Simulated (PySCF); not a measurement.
**NMR parameters of Au(NCMe)Me**

Au(NCMe)Me, C3H6AuN.

Cartesian coordinates in Å; atom numbers follow the order of the lines, from 1:
```xyz
11

Au    0.0112    0.0090   -1.4405
N     0.0114    0.0120    0.6314
C     0.0016    0.0041    1.7848
C    -0.0098   -0.0050    3.2326
H    -0.5526    0.8739    3.6090
H     1.0204    0.0193    3.6160
H    -0.5061   -0.9155    3.5980
C     0.0067    0.0017   -3.4625
H    -1.0239   -0.0132   -3.8538
H     0.5322   -0.8849   -3.8542
H     0.5089    0.8987   -3.8607
```

GIAO calculations in PySCF 2.14.0 with density-fitted response routines on the PBE0-D3(BJ)/def2-SVP structure: isolated species, scalar relativity only through the core potential, equivalent atoms averaged; basis pcSseg-1 (def2-TZVP on Au).

**Question.** Give the isotropic shieldings (ppm) with KT2, PBE0.

**Answer.** 
```tsv
atoms	environment	KT2	PBE0
N2	nitrogen bonded to C, Au	46.8	28.3
C3	carbon bonded to C, N	86.9	74.0
C4	carbon bonded to C, 3 H	181.5	183.2
C8	carbon bonded to Au, 3 H	191.3	195.9
H5/H6/H7	hydrogen on a carbon bonded to C	29.14	29.23
H9/H10/H11	hydrogen on a carbon bonded to Au	31.02	31.30
HOMO–LUMO gap (eV)	–	3.96	5.77
```

**Question.** And the chemical shifts, against references computed in the same way?

**Answer.** 
| atoms | nucleus, reference | KT2 | PBE0 |
| --- | --- | --- | --- |
| N2 | ¹⁵N, NH3 | 217.5 | 237.4 |
| C3 | ¹³C, TMS | 96.3 | 110.4 |
| C4 | ¹³C, TMS | 1.7 | 1.3 |
| C8 | ¹³C, TMS | -8.1 | -11.4 |
| H5/H6/H7 | ¹H, TMS | 2.04 | 2.04 |
| H9/H10/H11 | ¹H, TMS | 0.16 | -0.03 |

**Question.** Which part of the shielding of N2 depends on the functional?

**Answer.** Diamagnetic: KT2 334, PBE0 334 ppm; paramagnetic: KT2 -287, PBE0 -306 ppm. The diamagnetic part, set mainly by inner electrons, hardly moves; the paramagnetic part goes with low-lying magnetically allowed excitations and carries the spread.

Au is described by an effective core potential, so it has no shielding of its own here; spin–orbit effects on the atoms bonded to it, which can be large, are absent, and the values of these neighbours are rough. Experimental scales use liquid or dissolved standards, which lie at an offset from isolated NH3 (liquid NH3: subtract about 20 ppm). Unscaled 15N shifts of sp2 nitrogen come out 20 to 40 ppm too high even then.

Wall-clock times with 11 atoms in the input: KT2/pcSseg-1 Au:def2-TZVP NMR shielding, 30 s; PBE0/pcSseg-1 Au:def2-TZVP NMR shielding, 30 s. They ran on one thread (processor not recorded). This isn't a like-for-like benchmark.
